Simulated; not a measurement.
The nuclear charge of neutral plutonium is varied continuously with 94 electrons held in [Rn] 5f6 7s2. Calculated with a radial shooting solver on a logarithmic mesh with Libxc functionals: scalar-relativistic Kohn-Sham, r2SCAN, spin-polarised, spherical densities, finite nucleus; open shells are filled with parallel spins first (spin-orbit coupling, left out, can overturn this in heavy ions); meta-GGA in the generalised Kohn-Sham scheme; Fermi nuclear charge, rms radius 5.8948 fm. By the Hellmann-Feynman theorem dE/dZ = E(electron-nucleus)/Z, the electronic potential at the nucleus (averaged over a nucleus of fixed radius). The scalar-relativistic energy here is not variational (the density holds large components alone), so the two differ by a part that grows with Z.

Z,E (hartree),E(electron-nucleus)/Z (hartree),HOMO,e(HOMO) (eV),<r> HOMO (bohr)
93.75,-29350.9889,-794.896,5f,-0.716,1.456
94,-29552.8403,-798.538,5f,-3.166,1.394
94.25,-29755.6323,-802.183,7s,-5.061,4.169
94.5,-29959.3663,-805.836,7s,-6.634,3.970
94.75,-30164.0446,-809.496,7s,-8.307,3.802
95,-30369.6695,-813.165,7s,-10.071,3.657

The central difference of E at Z = 94 is -809.287 hartree, to compare with the third column; the second derivative is -15 hartree.

Timing: 6 timed runs behind this took 0.29 to 0.77 s of wall time each (median 0.34 s), on one thread (processor not recorded).
